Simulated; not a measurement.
Polarisabilities and homonuclear dispersion coefficients (atomic units). Level of theory: non-relativistic Kohn-Sham, LB94 model potential, spin-polarised, spherical densities, point nucleus (a radial shooting solver on a logarithmic mesh with Libxc functionals). Response by self-consistent Sternheimer equations with the Hartree and adiabatic LDA kernel. "Uncoupled" leaves out the induced potential. Quadrupole and octupole values are given only where no p, d or f shell is open. The Sternheimer factor gamma scales a distant field gradient at the nucleus by 1 - gamma.

| species | configuration | alpha1 (bohr^3) | alpha1, uncoupled | alpha2 (bohr^5) | alpha3 (bohr^7) | C6 | C8 | Sternheimer gamma | recommended alpha1 |
|---|---|---|---|---|---|---|---|---|---|
| He | [He] | 1.390 | 1.524 | 2.563 | 11.08 | 1.468 | 14.70 | 0.419 | 1.38375 +/- 2e-05 |
| Li+ | [He] | 0.1985 | 0.2124 | 0.1226 | 0.1837 | 0.08167 | 0.2795 | 0.258 | - |
| Be2+ | [He] | 0.05391 | 0.05684 | 0.01638 | 0.01232 | 0.01171 | 0.01990 | 0.186 | - |
| B3+ | [He] | 0.02021 | 0.02110 | 0.003634 | 0.001636 | 0.002704 | 0.002737 | 0.146 | - |
| C4+ | [He] | 0.009193 | 0.009533 | 0.001091 | 0.0003265 | 0.0008344 | 0.0005589 | 0.119 | - |
| N5+ | [He] | 0.004762 | 0.004914 | 0.0004004 | 0.00008539 | 0.0003115 | 0.0001474 | 0.101 | - |
| O6+ | [He] | 0.002707 | 0.002783 | 0.0001696 | 0.00002708 | 0.0001321 | 0.00004646 | 0.0880 | - |
| F7+ | [He] | 0.001651 | 0.001692 | 0.00008002 | 9.917e-06 | 0.00006184 | 0.00001692 | 0.0777 | - |
| Ne8+ | [He] | 0.001063 | 0.001087 | 0.00004105 | 4.063e-06 | 0.00003171 | 7.026e-06 | 0.0696 | - |

Recommended values: Schwerdtfeger and Nagle, table of static dipole polarisabilities (2023 update), measured or computed.

Timing: 9 timed runs behind this took 0.09 s of wall time each, on one thread (processor not recorded).
